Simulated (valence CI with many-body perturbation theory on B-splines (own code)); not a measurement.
# Cf LXVI: calculated level list

Level of theory: valence CI with perturbative core correlation (CI+MBPT): five valence electrons over a frozen Dirac-Fock core [Ar] 3d10, radial functions for each j: 11 s, 11 p, 10 d, 8 f, 5 g, 2 h, with the one-electron correlation potential Σ1, the two-electron term Σ2, the three-electron term Σ3, Breit, model QED; selected CI, second order for the rest, scaled by the run's own slope (own B-spline code, finite nucleus).

The last digits are not significant, and no measured levels were compared; by estimate large intervals hold to a few tenths of a per cent, small ones and those within an open d or f shell to about a per cent. Among the levels kept, up to 2100 cm⁻¹ of a level comes from second order outside the variational space, and about a tenth of that is noise between levels of different J, which matters for small intervals.

Levels 1 to 45 of 163, with energies above the lowest level, (4s^2 4p1/2^2 4p3/2) J=3/2. "Leading %" is the weight of the configuration and term that name the level; weights of strongly mixed levels are sums over their largest components and can fall short. In the jj column 3d3/2^4 stands for four electrons in 3d with j = 3/2.

```tsv
No.	Configuration	Term	J	E (Ry)	Leading %	Second component	Leading jj	g
1	4s2.4p3	2P°	3/2	0.000	49	27 % 4s2.4p3 2D°	4s^2 4p1/2^2 4p3/2 (100 %)	1.334
2	4s2.4p2.4d	2D	3/2	17.865	42	33 % 4s2.4p2.4d 4F	4s^2 4p1/2^2 4d3/2 (100 %)	0.783
3	4s2.4p2.4d	2D	5/2	25.115	35	19 % 4s2.4p2.4d 4D	4s^2 4p1/2^2 4d5/2 (99 %)	1.194
4	4s2.4p3	4S°	3/2	31.562	55	44 % 4s2.4p3 2D°	4s^2 4p1/2 4p3/2^2 (100 %)	1.457
5	4s2.4p3	2D°	5/2	32.128	99		4s^2 4p1/2 4p3/2^2 (99 %)	1.189
6	4s2.4p3	2P°	1/2	32.894	99		4s^2 4p1/2 4p3/2^2 (99 %)	0.651
7	4s.4p4	4P	5/2	43.931	67	30 % 4s.4p4 2D	4s 4p1/2^2 4p3/2^2 (97 %)	1.461
8	4s2.4p2.4f	2F°	5/2	44.547	41	30 % 4s2.4p2.4f 4G°	4s^2 4p1/2^2 4f5/2 (99 %)	0.846
9	4s.4p4	2S	1/2	45.622	61	24 % 4s.4p4 4P	4s 4p1/2^2 4p3/2^2 (94 %)	2.024
10	4s.4p4	2P	3/2	45.758	46	32 % 4s.4p4 2D	4s 4p1/2^2 4p3/2^2 (89 %)	1.177
11	4s2.4p2.4f	2F°	7/2	46.784	37	17 % 4s2.4p2.4f 4F°	4s^2 4p1/2^2 4f7/2 (99 %)	1.135
12	4s2.4p2.4d	4F	5/2	49.294	46	45 % 4s2.4p2.4d 2F	4s^2 4p1/2 4p3/2 4d3/2 (99 %)	0.959
13	4s2.4p2.4d	4F	3/2	49.397	39	26 % 4s2.4p2.4d 4D	4s^2 4p1/2 4p3/2 4d3/2 (98 %)	0.892
14	4s2.4p2.4d	4D	1/2	49.399	80	15 % 4s2.4p2.4d 2P	4s^2 4p1/2 4p3/2 4d3/2 (99 %)	0.190
15	4s2.4p2.4d	2G	7/2	49.905	55	25 % 4s2.4p2.4d 2F	4s^2 4p1/2 4p3/2 4d3/2 (99 %)	1.014
16	4s2.4p2.4d	2D	5/2	51.536	38	24 % 4s2.4p2.4d 2F	4s^2 4p1/2 4p3/2 4d3/2 (97 %)	1.145
17	4s2.4p2.4d	2D	3/2	51.795	35	26 % 4s2.4p2.4d 2P	4s^2 4p1/2 4p3/2 4d3/2 (91 %)	1.189
18	4s2.4p2.4d	2P	1/2	51.875	39	33 % 4s2.4p2.4d 4P	4s^2 4p1/2 4p3/2 4d3/2 (95 %)	1.681
19	4s2.4p2.4d	4D	7/2	55.697	48	36 % 4s2.4p2.4d 4F	4s^2 4p1/2 4p3/2 4d5/2 (100 %)	1.305
20	4s2.4p2.4d	2G	9/2	56.358	64	35 % 4s2.4p2.4d 4F	4s^2 4p1/2 4p3/2 4d5/2 (100 %)	1.179
21	4s2.4p2.4d	2P	3/2	56.474	47	23 % 4s2.4p2.4d 4P	4s^2 4p1/2 4p3/2 4d5/2 (98 %)	1.327
22	4s2.4p2.4d	2F	5/2	56.686	38	26 % 4s2.4p2.4d 2D	4s^2 4p1/2 4p3/2 4d5/2 (99 %)	1.109
23	4s2.4p2.4d	4P	5/2	57.716	40	38 % 4s2.4p2.4d 2D	4s^2 4p1/2 4p3/2 4d5/2 (97 %)	1.290
24	4s2.4p2.4d	2F	7/2	57.892	66	17 % 4s2.4p2.4d 4F	4s^2 4p1/2 4p3/2 4d5/2 (98 %)	1.133
25	4s2.4p2.4d	2D	3/2	58.175	60	22 % 4s2.4p2.4d 2P	4s^2 4p1/2 4p3/2 4d5/2 (99 %)	0.936
26	4s2.4p2.4d	2P	1/2	58.322	55	37 % 4s2.4p2.4d 2S	4s^2 4p1/2 4p3/2 4d5/2 (98 %)	1.214
27	4s.4p3.4d	4D°	5/2	61.566	29	17 % 4s.4p3.4d 6D°	4s 4p1/2^2 4p3/2 4d3/2 (98 %)	1.245
28	4s.4p3.4d	4D°	3/2	61.630	29	20 % 4s.4p3.4d 6D°	4s 4p1/2^2 4p3/2 4d3/2 (98 %)	1.253
29	4s.4p3.4d	4P°	1/2	61.668	47	25 % 4s.4p3.4d 6D°	4s 4p1/2^2 4p3/2 4d3/2 (98 %)	2.311
30	4s.4p3.4d	2F°	7/2	62.166	25	23 % 4s.4p3.4d 4F°	4s 4p1/2^2 4p3/2 4d3/2 (96 %)	1.226
31	4s.4p3.4d	2D°	3/2	63.180	33	13 % 4s.4p3.4d 4D°	4s 4p1/2^2 4p3/2 4d3/2 (92 %)	1.004
32	4s.4p3.4d	2F°	5/2	63.743	35	21 % 4s.4p3.4d 4G°	4s 4p1/2^2 4p3/2 4d3/2 (95 %)	0.924
33	4s.4p3.4d	4D°	1/2	63.805	45	29 % 4s.4p3.4d 2P°	4s 4p1/2^2 4p3/2 4d3/2 (95 %)	0.543
34	4s2.4p3	2P°	3/2	64.557	50	28 % 4s2.4p3 2D°	4s^2 4p3/2^3 (98 %)	1.314
35	4s2.4p.4d2	4G°	5/2	67.604	49	35 % 4s2.4p.4d2 2F°	4s^2 4p1/2 4d3/2^2 (95 %)	0.758
36	4s.4p3.4d	4F°	9/2	67.839	50	26 % 4s.4p3.4d 6D°	4s 4p1/2^2 4p3/2 4d5/2 (98 %)	1.335
37	4s.4p3.4d	4D°	5/2	68.889	29	20 % 4s.4p3.4d 4P°	4s 4p1/2^2 4p3/2 4d5/2 (97 %)	1.368
38	4s.4p3.4d	4D°	7/2	69.419	31	23 % 4s.4p3.4d 2F°	4s 4p1/2^2 4p3/2 4d5/2 (95 %)	1.257
39	4s.4p3.4d	2D°	3/2	69.534	35	17 % 4s.4p3.4d 4D°	4s 4p1/2^2 4p3/2 4d5/2 (90 %)	1.105
40	4s2.4p.4d2	2P°	1/2	69.619	46	36 % 4s2.4p.4d2 4D°	4s^2 4p1/2 4d3/2^2 (95 %)	0.643
41	4s2.4p.4d2	2D°	3/2	70.141	37	30 % 4s2.4p.4d2 4F°	4s^2 4p1/2 4d3/2^2 (87 %)	0.812
42	4s.4p3.4d	4D°	7/2	70.150	31	27 % 4s.4p3.4d 2F°	4s 4p1/2^2 4p3/2 4d5/2 (93 %)	1.204
43	4s.4p3.4d	2P°	1/2	70.721	49	30 % 4s.4p3.4d 4D°	4s 4p1/2^2 4p3/2 4d5/2 (97 %)	0.705
44	4s.4p3.4d	2P°	3/2	70.981	30	13 % 4s.4p3.4d 4P°	4s 4p1/2^2 4p3/2 4d5/2 (93 %)	1.331
45	4s.4p3.4d	2D°	5/2	71.245	34	22 % 4s.4p3.4d 2F°	4s 4p1/2^2 4p3/2 4d5/2 (92 %)	1.102
```

The ionisation energy to 4s2.4p2 3P_0 of the next ion comes out as 4576.2 eV (NIST: 4570 ± 30 eV (theoretical)). All 163 levels together are meant to be complete up to 100.967 Ry.

Cost: a run of the calculation behind this took 4.5 min of wall time on one thread of Arm Neoverse V2. The host was shared, so the time is rough.
